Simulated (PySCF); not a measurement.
All values below come from B3LYP-D3(BJ)/def2-TZVP // BP86-D3(BJ)/def2-SVP run with PySCF. Isolated molecules, 0 K electronic values unless said otherwise. One relaxed conformer stands for a flexible species; it need not be the lowest. B3LYP has the VWN-RPA correlation part, as in Gaussian. 

Reference species: [Zr(F)4(CH3OH)] (neutral, multiplicity 1).

The HOMO–LUMO gap is 8.66 eV and the HOMO is -9.76 eV.

Changed species: [Zr(F)4(H2O)] (adduct with H2O; the reference has adduct with CH3OH).

Task: Predict the effect on the HOMO–LUMO gap and HOMO.

Result: the HOMO–LUMO gap rises by 0.82 eV, to 9.48 eV; the HOMO falls by 1.01 eV, to -10.77 eV.
